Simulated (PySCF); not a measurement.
Species: C₅H₆O₂.
Atom-mapped SMILES: `[OH:1][CH2:2][c:3]1[cH:4][cH:5][cH:6][o:7]1`

Cartesian coordinates in Å at the PBE0-D3(BJ)/def2-SVP level; atoms count from 1:
```xyz
13
C5H6O2 angstrom
O     -2.2408    0.1340   -0.5793
C     -1.5893   -0.3323    0.5734
C     -0.1098   -0.2006    0.5051
C      0.9306   -1.0831    0.4745
C      2.1211   -0.2972    0.3609
C      1.7094    1.0002    0.3247
O      0.3645    1.0673    0.4167
H     -1.9575    1.0441   -0.7193
H     -1.9588    0.1828    1.4840
H     -1.8363   -1.3976    0.6853
H      0.8536   -2.1671    0.5224
H      3.1479   -0.6524    0.3089
H      2.2345    1.9481    0.2409
```

NICS = −σ at a ghost point: NICS(0) at the centroid of the ring atoms, NICS(1) 1 Å to either side along the normal of their mean plane, zz for the tensor component along that normal. Level: GIAO B97-2/pcSseg-2 (PySCF, non-relativistic, gas phase) on the PBE0-D3(BJ)/def2-SVP geometry, one conformer.

Ring bond lengths (Å): C3–C4 1.365, C4–C5 1.431, C5–C6 1.362, C6–O7 1.350, O7–C3 1.357.

What do the NICS probes read (ppm)?

| ring | type | NICS(0) | NICS(1), two faces | NICS(1)zz, two faces | rms pucker (Å) | centre to ring atoms, mean (Å) |
| --- | --- | --- | --- | --- | --- | --- |
| C3–C4–C5–C6–O7 | 5-membered ring with O; formal bonds all aromatic | -11.5 | -8.9 / -9.0 | -26.0 / -26.4 | 0.00 | 1.17 |

What do they say, and how far can they be read as aromaticity?

- C3–C4–C5–C6–O7: mean NICS(1)zz -26.2 ppm, shielded. The ring is flat and has no four-coordinate atom; by the NICS criterion it is aromatic.

And the bond-length index? Use HOMA with the parameters of Krygowski (1993).

- C3–C4–C5–C6–O7: HOMA 0.35; the largest term is that of O7–C3, α(R − Ropt)² = 1.32.

List the ring angles.

- C3–C4–C5–C6–O7: C3 109.7°, C4 106.3°, C5 105.9°, C6 110.3°, O7 107.8°; sum 540.0° against 540° for a flat convex ring.

How do the values depend on the level or the medium?

| level | NICS(0), C3–C4–C5–C6–O7 | mean NICS(1)zz, C3–C4–C5–C6–O7 |
| --- | --- | --- |
| B97-2/pcSseg-2, gas | -11.5 | -26.2 |
| PBE0/pcSseg-1, gas | -11.9 | -26.0 |
| PBE0/pcSseg-1, IEF-PCM chloroform | -11.7 | -26.1 |
| PBE0/pcSseg-1, IEF-PCM dichloromethane | -11.7 | -26.1 |
| WP04/pcSseg-1, IEF-PCM chloroform | -11.8 | -24.5 |
| wB97X-D/pcSseg-1, IEF-PCM chloroform | -11.4 | -25.8 |

The geometry is the same throughout; the continuum's cavity takes Bondi-type radii × 1.2.

Wall times with 13 atoms in the input: WP04/pcSseg-1 NMR shielding, 36 s; PBE0/pcSseg-1 NMR shielding (3 runs), 10 to 41 s each; B97-2/pcSseg-2 NMR shielding, 40 s; wB97X-D/pcSseg-1 NMR shielding, 45 s. They ran on one thread (processor not recorded). The times give a sense of scale, and aren't a controlled comparison.
